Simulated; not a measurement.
Results of a calculation; reference values are marked as such.
Isoelectronic series with 38 electrons, each ion in its NIST ground configuration. Level of theory: scalar-relativistic Kohn-Sham, PBE, spin-polarised, spherical densities, finite nucleus; open shells are filled with parallel spins first (spin-orbit coupling, left out, can overturn this in heavy ions); Fermi nuclear charge, rms radius of each element as measured or else 0.836 A^(1/3) + 0.57 fm (a radial shooting solver on a logarithmic mesh with Libxc functionals). Total energies (hartree) and mean radii <r> (bohr) (* marks an orbital that is empty in some or all of the ions):

ion    configuration  E (hartree)     5s*      4p
Sr          [Kr] 5s2  -3179.46127   4.333   1.567
Nb3+        [Kr] 4d2  -3817.92661   2.789   1.275
Ru6+        [Kr] 4d2  -4522.04544   2.118   1.064
Ag9+        [Kr] 4d2  -5292.17580   1.740  0.9181
Sn12+       [Kr] 4d2  -6129.16570   1.489  0.8095
I15+        [Kr] 4d2  -7034.04599   1.305  0.7249
Ba18+       [Kr] 4d2   -8007.9958   1.164  0.6569
Pr21+       [Kr] 4d2   -9052.3439   1.051  0.6007
Sm24+       [Kr] 4d2  -10168.5311  0.9586  0.5535
Tb27+       [Kr] 4d2  -11358.2720  0.8810  0.5131
Er30+       [Kr] 4d2  -12623.2555  0.8148  0.4782
Lu33+       [Kr] 4d2  -13965.5685  0.7576  0.4476
W36+        [Kr] 4d2  -15387.4990  0.7074  0.4206
Ir39+       [Kr] 4d2  -16891.4247  0.6631  0.3966
Hg42+       [Kr] 4d2  -18480.0825  0.6236  0.3750
Bi45+       [Kr] 4d2  -20156.5553  0.5881  0.3556
Rn48+       [Kr] 4d2  -21923.9698  0.5559  0.3379
Ac51+       [Kr] 4d2  -23786.8874  0.5266  0.3218

Time and hardware: 18 timed runs behind this took 0.19 to 0.22 s of wall time each (median 0.2 s), on one thread (processor not recorded).
